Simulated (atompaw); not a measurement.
Reading a pseudo-wave (Md (Z = 101))

Columns: radius, all-electron u(r) and pseudo u(r) of the 5f shell (level -8.69 eV) of mendelevium in the configuration [Xe] 4f14 5d10 5f13 6s2 6p6 6d0 7s1.5 7p0; PBE, scalar-relativistic, PAW (atompaw) scheme, atompaw 4.2.0.5.

```json
{"r (bohr)": "0.102", "all-electron": "-0.2734", "pseudo": "0.0005"}
{"r (bohr)": "0.204", "all-electron": "-0.5502", "pseudo": "0.0081"}
{"r (bohr)": "0.306", "all-electron": "-0.2685", "pseudo": "0.0376"}
{"r (bohr)": "0.408", "all-electron": "0.2161", "pseudo": "0.1060"}
{"r (bohr)": "0.510", "all-electron": "0.6289", "pseudo": "0.2222"}
{"r (bohr)": "0.612", "all-electron": "0.8899", "pseudo": "0.3804"}
{"r (bohr)": "0.713", "all-electron": "1.0127", "pseudo": "0.5564"}
{"r (bohr)": "0.815", "all-electron": "1.0410", "pseudo": "0.7195"}
{"r (bohr)": "0.917", "all-electron": "1.0111", "pseudo": "0.8339"}
{"r (bohr)": "1.019", "all-electron": "0.9500", "pseudo": "0.8791"}
{"r (bohr)": "1.121", "all-electron": "0.8751", "pseudo": "0.8581"}
{"r (bohr)": "1.223", "all-electron": "0.7964", "pseudo": "0.7950"}
{"r (bohr)": "1.325", "all-electron": "0.7194", "pseudo": "0.7194"}
{"r (bohr)": "1.427", "all-electron": "0.6469", "pseudo": "0.6469"}
{"r (bohr)": "1.529", "all-electron": "0.5803", "pseudo": "0.5803"}
{"r (bohr)": "1.631", "all-electron": "0.5200", "pseudo": "0.5200"}
{"r (bohr)": "1.733", "all-electron": "0.4658", "pseudo": "0.4658"}
{"r (bohr)": "1.835", "all-electron": "0.4175", "pseudo": "0.4175"}
{"r (bohr)": "1.937", "all-electron": "0.3743", "pseudo": "0.3743"}
{"r (bohr)": "2.038", "all-electron": "0.3364", "pseudo": "0.3364"}
{"r (bohr)": "2.140", "all-electron": "0.3023", "pseudo": "0.3023"}
{"r (bohr)": "2.242", "all-electron": "0.2720", "pseudo": "0.2720"}
{"r (bohr)": "2.344", "all-electron": "0.2451", "pseudo": "0.2451"}
{"r (bohr)": "2.446", "all-electron": "0.2212", "pseudo": "0.2212"}
{"r (bohr)": "2.548", "all-electron": "0.1999", "pseudo": "0.1999"}
{"r (bohr)": "2.650", "all-electron": "0.1808", "pseudo": "0.1808"}
```

(1) How many radial nodes do the two functions have?

(2) At about which radius was the pseudo-wave matched?

(3) Where does each function peak?

(4) Is the pseudo-wave norm-conserving?

Answers

(1) The all-electron 5f function has n − l − 1 = 1; the pseudo-wave has 0, since the states of the same l below it are removed with the core.

(2) 1.35 bohr, where the columns begin to agree (steps of 0.10 bohr).

(3) Outermost all-electron maximum near 0.81 bohr, pseudo maximum near 1.02 bohr (to the table’s step).

(4) No, it belongs to a PAW set: the norm inside the radius is not constrained, and the difference is carried by the augmentation charge.

The atompaw run behind this needed 10 s of wall time on one thread (processor not recorded).
